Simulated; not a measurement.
Results of a calculation; reference values are marked as such.
All-electron atom: Ge3+ in [Ar] 3d10 4s1 (the NIST ground configuration). Code: a radial shooting solver on a logarithmic mesh with Libxc functionals. Model: Dirac Kohn-Sham, PBEsol, spin-unpolarised, spherical densities, point nucleus; speed of light set to 116.481 atomic units (0.85 times the physical value, a model run).

Normalised radial functions P(r) = r R(r) (large component), r in bohr:

| r | 4p3/2 |
|---|---|
| 0.005195 | 0.0029 |
| 0.006818 | 0.0048 |
| 0.008878 | 0.0079 |
| 0.01156 | 0.0127 |
| 0.01517 | 0.0206 |
| 0.01976 | 0.0323 |
| 0.02573 | 0.0495 |
| 0.03377 | 0.0746 |
| 0.04397 | 0.1068 |
| 0.05726 | 0.1452 |
| 0.07516 | 0.1849 |
| 0.09787 | 0.2110 |
| 0.1285 | 0.2043 |
| 0.1673 | 0.1438 |
| 0.2178 | 0.0202 |
| 0.2859 | -0.1519 |
| 0.3723 | -0.3019 |
| 0.4847 | -0.3524 |
| 0.6363 | -0.2392 |
| 0.8285 | 0.0219 |
| 1.079 | 0.3536 |
| 1.416 | 0.6445 |
| 1.844 | 0.7620 |
| 2.42 | 0.6625 |
| 3.151 | 0.4242 |
| 4.104 | 0.1887 |
| 5.386 | 0.0505 |
| 7.014 | 0.0078 |

4p3/2 (empty): eigenvalue -29.820 eV, 2 radial nodes at r = 0.225, 0.813 bohr, <r> = 2.15 bohr, 90 % of the charge inside 3.18 bohr.

The run behind this took 0.12 s (wall time) on one thread (processor not recorded).
